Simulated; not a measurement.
Question: Coulomb parameter of the 6d shell of the bohrium ion Bh2+ in the model configuration [Rn] 5f14 6d3 7s1 7p1, as a second difference U = [E(n + 0.5) + E(n - 0.5) - 2 E(n)] / (0.5)^2 with all orbitals relaxed. "Bare": the charge of the atom changes with n. "Screened": the 7p shell takes up the change at fixed total charge, which measures U(6d,6d) + U(7p,7p) - 2 U(6d,7p). Calculated with a radial shooting solver on a logarithmic mesh with Libxc functionals: scalar-relativistic Kohn-Sham, r2SCAN, spin-unpolarised, spherical densities, finite nucleus; meta-GGA in the generalised Kohn-Sham scheme; Fermi nuclear charge, rms radius 5.97 fm (estimated from 0.836 A^(1/3) + 0.57 fm). Estimate both.

Answer: U(bare) = 10.290 eV, U(screened by 7p) = 1.192 eV, against the Slater integral F0(6d,6d) = 12.889 eV with frozen orbitals.

Run times: 5 timed runs behind this needed 0.23 to 0.24 s of wall time each (median 0.24 s), on one thread (processor not recorded).
